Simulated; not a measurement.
Rb4+, configuration [Ar] 3d10 4s2 4p3. Method: Dirac Kohn-Sham, BLYP, spin-unpolarised, spherical densities, finite nucleus; open shells fill j = l - 1/2 first; Fermi nuclear charge, rms radius 4.2036 fm; computed with a radial shooting solver on a logarithmic mesh with Libxc functionals.

Spin-orbit splittings of the eigenvalues, e(l+1/2) - e(l-1/2), with zeta = 2 splitting/(2l+1) and mean radii in bohr:

2p: occ. 6; splitting (eV) 60.85; zeta (eV) 40.56; <r> j=l-1/2 0.1522; <r> j=l+1/2 0.1563
3p: occ. 6; splitting (eV) 9.167; zeta (eV) 6.111; <r> j=l-1/2 0.5110; <r> j=l+1/2 0.5214
3d: occ. 10; splitting (eV) 1.562; zeta (eV) 0.6250; <r> j=l-1/2 0.5206; <r> j=l+1/2 0.5243
4p: occ. 3; splitting (eV) 1.186; zeta (eV) 0.7908; <r> j=l-1/2 1.503; <r> j=l+1/2 1.528
4d: occ. 0; splitting (eV) 0.1305; zeta (eV) 0.05219; <r> j=l-1/2 2.003; <r> j=l+1/2 2.012

Time and hardware: the run behind this took 0.11 s on one thread (processor not recorded).
